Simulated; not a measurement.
A set of 12 reactions (group exchange), with CCSD(T)/CBS values in kJ/mol:

```tsv
reaction	ΔE
`CS[SiH2][SiH3]` + `O=CNCF` → `FCN[SiH2][SiH3]` + `CSC=O`	31.5
`FC(F)(F)[TeH]` + `C=[C]([GeH3])Br` → `C=[C]([GeH3])[TeH]` + `FC(F)(F)Br`	-7.7
`S[SiH2]BCl` + `CS[SiH3]` → `CS[SiH2][SiH2]S` + `BCl`	-25.5
`C/C([SiH3])=C\N` + `N[SiH2]SS` → `N[SiH2]S[SiH3]` + `C/C(S)=C/N`	-60.4
`CS[SiH2][SiH3]` + `CC=C=N` → `CS[SiH3]` + `CC([SiH3])=C=N`	-15.2
`O[SiH2][SiH2]O[SiH3]` + `C[SiH2]F` → `C[SiH](F)[SiH2]O` + `[SiH3]O[SiH3]`	3.4
`C#CB(C)F` + `NCF` → `CB(F)C(N)F` + `C#C`	62.6
`[CH3][GeH2][GeH3]` + `CCSCN` → `NC[S][GeH3]` + `C[CH2][GeH2][CH3]`	-36.7
`[BH2][SnH2][SiH2][SiH3]` + `COC=O` → `O=CO[SiH2][SiH3]` + `[BH2][SnH2][CH3]`	-100.6
`[CH3][Sn][Cl]` + `CCC(Cl)CCl` → `C[CH2][Sn][CH3]` + `ClCC(Cl)Cl`	225.7
`CNC[TeH]` + `C=CC=C` → `C=CC(=C)[TeH]` + `CNC`	-2.5
`C[O][SnH3]` + `O=S1(=O)CC=CC1` → `CC1=CCS(=O)(=O)C1` + `[OH][SnH3]`	-76.3
```

Gas-phase electronic energies from the program, PBE0-D4/def2-TZVP geometries. CCSD(T)/CBS adds triple-zeta CCSD(T) − MP2 to the extrapolated MP2 energy (def2 sets, frozen cores). This one scheme is used for every species. Double bonds are as drawn, so ΔE can hold a change between cis and trans. Functionals use def2-TZVPP. B3LYP here is the variant with VWN-RPA as its local correlation; programs differ in this. def2 core potentials past Kr. For Br, Ge, Sn, Te outer-core shells are correlated without core-valence functions, which leaves a few kJ/mol of doubt a bond. Scalar relativity is left out up to krypton. Each species was taken in one conformer, which may not be the lowest.

(1) Give the mean, mean absolute and largest difference (level minus CCSD(T)/CBS, kJ/mol) for: PBE-D4, PBE0-D4, B3LYP-D4, ωB97X-V, B2PLYP, PBE, MP2/def2-TZVPP, SCS-MP2/def2-TZVPP, CCSD/def2-TZVPP, CCSD(T)/def2-TZVPP, HF/def2-QZVPP, MP2/def2-QZVPP, SCS-MP2/def2-QZVPP, HF/CBS(def2). (Estimate.)

The largest T1 diagnostic in the set is 0.016, for `CSC=O` (customary mark 0.02).

CCSD(T)/CBS is a level of theory with its own doubt, and the functionals carry their triple-zeta basis error, so these figures describe this set and don't rank the functionals.

Results:

(1) Computed: 
| level | mean | mean absolute | largest |
| --- | --- | --- | --- |
| PBE-D4 | 3.8 | 5.6 | 23.0 |
| PBE0-D4 | 3.4 | 4.3 | 18.2 |
| B3LYP-D4 | 2.9 | 3.4 | 6.8 |
| ωB97X-V | 1.8 | 2.6 | 4.2 |
| B2PLYP | 1.9 | 2.9 | 6.0 |
| PBE | 5.4 | 6.5 | 23.1 |
| MP2/def2-TZVPP | -4.1 | 5.0 | -11.1 |
| SCS-MP2/def2-TZVPP | -2.3 | 3.9 | -10.0 |
| CCSD/def2-TZVPP | 0.3 | 1.6 | 4.9 |
| CCSD(T)/def2-TZVPP | -0.8 | 1.4 | -4.9 |
| HF/def2-QZVPP | 5.6 | 9.6 | 25.0 |
| MP2/def2-QZVPP | -3.6 | 4.5 | -10.9 |
| SCS-MP2/def2-QZVPP | -1.9 | 3.3 | -9.7 |
| HF/CBS(def2) | 5.6 | 9.6 | 25.1 |

Wall-clock times of runs on species here (4 to 16 atoms): PBE-D4/def2-TZVPP single point (46 runs), 0.4 to 40 s each on 2 to 4 threads, plus one NVIDIA H100 GPU for 3 of the runs; wB97X-V/def2-TZVPP single point (46 runs), 0.85 to 27 s each on 2 to 4 threads, plus one NVIDIA H100 GPU for 3 of the runs; MP2/def2-QZVPP single point (42 runs), 5.5 to 88 s each on 2 to 4 threads, plus one NVIDIA H100 GPU for 3 of the runs; PBE0-D4/def2-TZVP vibrational analysis (33 runs), 3.1 s to 11 min each on 2 to 4 threads, plus one NVIDIA H100 GPU for one of the runs. They ran on various AMD EPYC, Arm Neoverse and Intel Xeon processors (where recorded). Some hosts and some GPUs were shared, so the times are rough. The program was a development build.
